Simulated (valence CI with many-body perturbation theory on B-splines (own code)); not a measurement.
Which ion has this spectrum?

A relativistic CI+MBPT calculation for an atom or ion with 31 electrons gives these levels (Ry):

```csv
J,Parity,E,g
1/2,odd,0.000,0.65
1/2,even,12.482,2.05
3/2,odd,34.795,1.32
3/2,even,45.659,1.62
5/2,even,46.650,1.33
3/2,even,47.921,1.01
1/2,even,48.120,1.29
3/2,even,53.599,0.80
5/2,even,60.288,1.19
3/2,odd,60.322,1.31
3/2,odd,63.507,0.51
5/2,odd,64.456,1.01
1/2,odd,65.903,0.42
3/2,odd,66.191,1.25
```

The energies are calculated, and their last digits are not significant.

Q: Which is it?
A. Fm69+
B. No71+
C. Es68+
D. Bk66+

A: C. Es68+, ground level (4s^2 4p1/2) J=1/2.

Time and hardware: the run behind this took 2.1 min of wall time on one thread of Arm Neoverse V1. The host was shared with other jobs.
